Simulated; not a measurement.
Species: C2+. Configuration: [He] 2s2 (the NIST ground configuration).

Method: scalar-relativistic Kohn-Sham, r2SCAN, spin-polarised, spherical densities, finite nucleus; meta-GGA in the generalised Kohn-Sham scheme; Fermi nuclear charge, rms radius 2.4702 fm; computed with a radial shooting solver on a logarithmic mesh with Libxc functionals.

Energy parts (hartree):
| part | energy |
|---|---|
| total | -36.50428 |
| kinetic | 36.45394 |
| electron-nucleus | -80.60230 |
| Hartree | 12.03730 |
| exchange-correlation | -4.39322 |

Orbitals (lengths in bohr, moments of r in powers of bohr):
\begin{tabular}{lrrr}
orbital & occ. & eigenvalue (hartree) & <1/r> \\ \hline
1s & 2 & -11.48225 & 5.668 \\
2s & 2 & -1.49520 & 1.049 \\
2p & 0 & -1.14521 & 0.9614 \\
\end{tabular}

The highest occupied level is 2s at -40.686 eV. The electron density at the nucleus is 132.4 e/bohr^3 (large components only). The density falls to 0.001 e/bohr^3 at r = 2.79 bohr.

Timing: the calculation behind this took 0.12 s (wall time) on one thread (processor not recorded).
